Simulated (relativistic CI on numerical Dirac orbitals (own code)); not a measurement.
One change at a time: Ds81+

Base calculation: Dirac-Coulomb-Breit CI, KLI orbitals optimised for each configuration, model QED, unscaled Slater integrals.

CI space (outside the closed core [Ar]): 3d10 4s, 3d10 4p, 3d10 4d, 3d10 4f, 3d10 5s, 3d10 5p, 3d10 5d, 3d9 4s2, 3d10 5f, 3d10 5g, 3d9 4p2, 3d8 4s 4p2, 3d9 4p 4d, 3d10 6s, 3d9 4s 4p, 3d10 6p, 3d8 4s 4d2, 3d9 4p 4f, 3d10 6d, 3d10 6f, 3d9 4d2, 3d8 4s 4f2, 3d9 4s 4d, 3d9 4d 4f, 3d10 7s, 3d9 4f2, 3d9 4s 4f, 3d10 8s, 3d8 4s2 4p, 3d8 4s2 4d, 3d9 4s 5s, 3d8 4s2 4f, 3d9 4s 5p, 3d8 4s 4p 4d, 3d9 4s 5d, 3d8 4s 4p 4f. Levels of other configurations are missing.

The lowest level and the first level of each name with at least 55 % of one term (blank where a level has no safe partner in the second run):

| Level | Base (eV) | Shift (eV) |
| --- | --- | --- |
| 3d10 4s 2S_1/2 | 0.00 | 0.00 |
| 3d10 4p 2P°_1/2 | 204.28 | -2.07 |
| 3d10 4p 2P°_3/2 | 1085.32 | -2.51 |
| 3d10 4d 2D_3/2 | 1363.48 | -2.57 |
| 3d10 4d 2D_5/2 | 1524.77 | -2.75 |
| 3d10 4f 2F°_5/2 | 1807.02 | -2.94 |
| 3d10 4f 2F°_7/2 | 1858.78 | -3.02 |
| 3d10 5s 2S_1/2 | 3100.77 | -3.25 |
| 3d10 5p 2P°_1/2 | 3199.72 | -3.34 |
| 3d10 5p 2P°_3/2 | 3620.31 | -3.19 |
| 3d10 5d 2D_3/2 | 3755.51 | -3.23 |
| 3d9 4s2 2D_5/2 | 3811.59 | +0.47 |
| 3d10 5d 2D_5/2 | 3835.41 | -3.28 |
| 3d10 5f 2F°_5/2 | 3962.58 | -3.37 |
| 3d10 5f 2F°_7/2 | 3990.99 | -3.34 |
| 3d10 5g 2G_7/2 | 4061.48 | -3.19 |
| 3d10 5g 2G_9/2 | 4074.78 | -3.20 |
| 3d9 4s2 2D_3/2 | 4246.96 | +0.36 |
| 3d9 4s 4p 4F°_3/2 | 4425.29 | -2.78 |
| 3d10 6s 2S_1/2 | 4653.81 | -3.24 |
| 3d10 6p 2P°_1/2 | 4708.91 | -3.32 |
| 3d9 4s 4p 4F°_9/2 | 4873.54 | -2.78 |

At this charge energies of transitions that change n are usually good to better than 1 %, and those within a shell (Δn = 0) to a few per cent.

(1) One thing was changed in a second run, which moved the levels as shown. Which?
A. Breit term removed
B. valence Slater integrals scaled by 0.9
C. configuration mixing switched off
D. QED terms removed

Results:

(1) C. Configuration mixing switched off. Without mixing, levels that were pushed by configurations of the same parity and J return to their single-configuration places.

LS names give the leading component of a level, which can be under half, so a name can repeat, a term be missing and a line seem to break the LS rules.

Cost: of two timed runs behind this, the shorter took 9.7 s of wall time and the longer 9.9 s, on one thread (processor not recorded).
